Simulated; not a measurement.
Several starts with the same atoms were relaxed. C2H6ClSi, drawn as C[Si](C)Cl. Multiplicity 2 throughout.

Start A:

```xyz
10

C     -1.3710    -0.2537    -0.7867
Si     0.0636     0.8585    -0.2038
C      1.0935     0.0329     1.1702
Cl     1.3005     1.2172    -1.8085
H     -2.2782    -0.0825    -0.2157
H     -1.1094    -1.3025    -0.6873
H     -1.6000    -0.0603    -1.8333
H      0.4703    -0.1828     2.0360
H      1.5264    -0.9038     0.8351
H      1.9044     0.6768     1.4938
```
Charge 0, spin multiplicity 2.

The numbers are results of PBE0/def2-TZVP, unrestricted as run, not measurements.

```
                                                         start  first stationary point  final structure  point group; torsions C1-Si2-C3-H8, H5-C1-Si2-C3 (°)  ΔE (kcal/mol)
-  -----------------------------------------------------------  ----------------------  ---------------  ----------------------------------------------------  -------------
A  torsions set: C1-Si2-C3-H8 = -60 deg, H5-C1-Si2-C3 = 90 deg                 minimum       same bonds                                           Cs; -61, 61            0.0
B    torsions set: C1-Si2-C3-H8 = 0 deg, H5-C1-Si2-C3 = 60 deg                 minimum       same bonds                                            Cs; 58, 61            0.0
C                        flat 2D drawing taken as the geometry                 minimum       same bonds                                           Cs; -58, 58            0.0
D    torsions set: C1-Si2-C3-H8 = 60 deg, H5-C1-Si2-C3 = 0 deg                 minimum       same bonds                                           Cs; 59, -58            0.0
E  torsions set: C1-Si2-C3-H8 = 60 deg, H5-C1-Si2-C3 = -60 deg                 minimum       same bonds                                           Cs; 59, -59            0.0
F  torsions set: C1-Si2-C3-H8 = 90 deg, H5-C1-Si2-C3 = 180 deg                 minimum       same bonds                                          Cs; 58, -178            0.0
G                      reference geometry (rough xTB geometry)                 minimum       same bonds                                          Cs; 58, -179            0.0
```

ΔE is the electronic energy of the final structure above the lowest one found. Bonds are judged by distance (1.2 times the sum of covalent radii, 1.32 for bridging hydrogen, 1.5 where pieces are held stiffly; atoms across a flat four-ring of two O, N, S or halogen bridges, and doubly bridged s-block atoms, are not joined). These are local relaxations, not a global search.
C: The run left the plane of its flat start without a push: numerical noise or an electronic solution of lower symmetry broke it.
